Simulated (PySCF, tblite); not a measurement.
Isomers of C2H12OSSi4. Method: GFN2-xTB as coded in tblite; computed harmonic values from a numerical Hessian at the method's own geometry, unscaled. The method is semi-empirical: single wavenumbers can be off by several per cent or more. Modes of hydrogen on silicon and sulfur can be 10 to 20 % off. One conformer each.

Electronic energies: PBE0/pcSseg-1 single points on the GFN2-xTB geometries (PySCF, gas phase).

```
                                SMILES  electronic energy, lowest = 0 (kJ/mol)
       C[SiH2][Si@H]([SiH2]S)[SiH2]C=O                                    36.6
O=C([SiH3])[SiH2][C@@H]([SiH3])S[SiH3]                                   152.8
     CC(=O)[SiH2][Si@H]([SiH3])S[SiH3]                                     0.0
```

Problem. How do GFN2-xTB zero-point energies change the relative energies?

Solution. 
```csv
SMILES,ZPE (kJ/mol),of it from modes above 1550 cm⁻¹,electronic (kJ/mol),"with ZPE, lowest = 0 (kJ/mol)",lowest mode (cm⁻¹),rings
CC(=O)[SiH2][Si@H]([SiH3])S[SiH3],318.1,185.1,0.0,0.0,24,0
C[SiH2][Si@H]([SiH2]S)[SiH2]C=O,318.8,188.1,36.6,37.3,5,0
O=C([SiH3])[SiH2][C@@H]([SiH3])S[SiH3],302.5,178.6,152.8,137.3,8i,0
```

The zero-point energies span 16.3 kJ/mol, from `O=C([SiH3])[SiH2][C@@H]([SiH3])S[SiH3]` to `C[SiH2][Si@H]([SiH2]S)[SiH2]C=O`. Slightly imaginary modes are left out of the zero-point energy: `O=C([SiH3])[SiH2][C@@H]([SiH3])S[SiH3]` 7.9i cm⁻¹. The order is unchanged.

Problem. And how do the electronic energies of GFN2-xTB itself compare?

Solution. `CC(=O)[SiH2][Si@H]([SiH3])S[SiH3]` 0.0; `C[SiH2][Si@H]([SiH2]S)[SiH2]C=O` 172.0; `O=C([SiH3])[SiH2][C@@H]([SiH3])S[SiH3]` 113.2 kJ/mol, lowest = 0. Against the energies above, taken from the same isomer `CC(=O)[SiH2][Si@H]([SiH3])S[SiH3]`, the largest difference is 135.4 kJ/mol.

Wall time of the runs with 20 atoms in the input: PBE0/pcSseg-1 NMR shielding in PySCF (3 runs), 62 s to 1.7 min each. They ran on one thread of Arm Neoverse N1 or Arm Neoverse V2. Each time covers all that its run computed. The hosts were shared with other jobs.
